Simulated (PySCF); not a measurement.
One of the candidates below gave these computed data.

All candidates are C7H16O.

| technique | computed result |
| --- | --- |
| 1H NMR | chemical shifts (computed TMS as zero) by class: 3.88 (1 H), 3.51 (1 H), 3.14 (1 H), 1.94 (1 H), 1.31 (1 H), 1.13 (1 H), 1.08 (3 H), 1.07 (3 H), 1.06 (1 H), 1.01 (3 H) ppm [GIAO PBE0/pcSseg-1] |
| Dipole | 1.24 D [PBE0/pcSseg-1] |
| 13C NMR | chemical shifts (computed TMS as zero) by class: 76.3 (1 C), 65.7 (1 C), 44.6 (1 C), 25.2 (1 C), 21.7 (1 C), 16.9 (1 C), 16.2 (1 C) ppm [GIAO PBE0/pcSseg-1] |
| Rotational structure | rotational constants A, B, C: 2.464, 1.213, 0.888 GHz [GFN2-xTB] |
| NMR, other nuclei | isotropic shieldings of nuclei other than C and H, by class: 269 (1 O) ppm [GIAO PBE0/pcSseg-1] |

Gas-phase values; electronic properties from PySCF, density fitting. Levels stand in brackets. The structure is a single GFN2-xTB conformer in the gas phase; no vibrational or solvent corrections. NMR values are class means; diastereotopic atoms form classes of their own.

Question: Which candidate is it?
A. `CC(C)OC(C)(C)C`
B. `CC(C)[C@@H](C)[C@@H](C)O`
C. `CCC[C@@H](C)OCC`
D. `CCC(C)(C)CCO`

Answer: C. It is `CCC[C@@H](C)OCC`. Numbering: `[CH3:1][CH2:2][CH2:3][C@@H:4]([CH3:5])[O:6][CH2:7][CH3:8]`. Its formula, C7H16O, gives 0 degrees of unsaturation, so no ring and no π bond. 7 carbons fall into 7 classes; from least to most shielded: sp3 carbon bound to oxygen [C4] (76.3 ppm), sp3 carbon bound to oxygen [C7] (65.7 ppm), chain CH2 carbon [C3] (44.6 ppm), chain CH2 carbon [C2] (25.2 ppm), methyl carbon [C5] (21.7 ppm), methyl carbon [C1] (16.9 ppm), methyl carbon [C8] (16.2 ppm). Hydrogen classes from least to most shielded: 1 H on an sp3 carbon bound to oxygen, C7 (3.88 ppm), 1 H on an sp3 carbon bound to oxygen, C7 (3.51 ppm), 1 H on an sp3 carbon bound to oxygen, C4 (3.14 ppm), 1 H on a chain CH2 carbon, C2 (1.94 ppm), 1 H on a chain CH2 carbon, C3 (1.31 ppm), 1 H on a chain CH2 carbon, C3 (1.13 ppm), 3 H on a methyl carbon, C5 (1.08 ppm, a mean of values up to 0.9 ppm apart in this geometry), 3 H on a methyl carbon, C8 (1.07 ppm, a mean of values up to 0.8 ppm apart in this geometry), 1 H on a chain CH2 carbon, C2 (1.06 ppm), 3 H on a methyl carbon, C1 (1.01 ppm). The other shieldings belong to: 269 ppm, ether oxygen [O6]. The optimised geometry has point group C1 and is an asymmetric top.

The others, at the same levels:
- `CC(C)[C@@H](C)[C@@H](C)O` fails: its computed 13C shifts are 67.4 (1 C), 47.1 (1 C), 37.2 (1 C), 26.2 (1 C), 24.4 (1 C), 18.2 (1 C), 12.0 (1 C) ppm, 1H shifts are 3.97 (1 H), 1.49 (1 H), 1.13 (3 H), 1.10 (1 H), 1.09 (3 H), 1.03 (3 H), 0.95 (3 H), 0.09 (1 H) ppm and smallest rotational constant is 1.341 GHz (against 0.888 GHz).
- `CC(C)OC(C)(C)C` fails: it has 4 carbon classes against 7; its computed 13C shifts are 74.8 (1 C), 67.3 (1 C), 29.8 (3 C), 27.2 (2 C) ppm, 1H shifts are 3.67 (1 H), 1.18 (9 H), 1.13 (6 H) ppm and rotational constant A is 2.955 GHz (against 2.464 GHz).
- `CCC(C)(C)CCO` fails: it has 6 carbon classes against 7; its computed 13C shifts are 63.8 (1 C), 47.5 (1 C), 35.9 (1 C), 33.6 (1 C), 31.6 (2 C), 10.2 (1 C) ppm, 1H shifts are 3.88 (2 H), 1.38 (2 H), 1.18 (2 H), 1.00 (3 H), 0.91 (6 H), -0.33 (1 H) ppm and smallest rotational constant is 1.097 GHz (against 0.888 GHz).

Each candidate is one conformer, not necessarily the lowest. Dipoles, sizes and rotational constants follow the conformer. The torsions of the flexible species, by atom-mapped SMILES:
- `[CH3:1][CH2:2][CH2:3][C@@H:4]([CH3:5])[O:6][CH2:7][CH3:8]`: C1–C2–C3–C4 179°, C2–C3–C4–C5 173°, C3–C4–O6–C7 150°, C4–O6–C7–C8 -82°
- `[CH3:1][CH:2]([CH3:3])[C@@H:4]([CH3:5])[C@@H:6]([CH3:7])[OH:8]`: C1–C2–C4–C5 165°, C2–C4–C6–C7 155°, H–O8–C6–C4 -65°
- `[CH3:1][CH:2]([CH3:3])[O:4][C:5]([CH3:6])([CH3:7])[CH3:8]`: C1–C2–O4–C5 120°, C2–O4–C5–C6 -62°
- `[CH3:1][CH2:2][C:3]([CH3:4])([CH3:5])[CH2:6][CH2:7][OH:8]`: C1–C2–C3–C4 -178°, C2–C3–C6–C7 -56°, C3–C6–C7–O8 178°, H–O8–C7–C6 57°

Cost: 4 timed runs behind this (PBE0/pcSseg-1 NMR shielding; inputs of 24 atoms) took 41 to 71 s of wall time each, on one thread (processor not recorded).
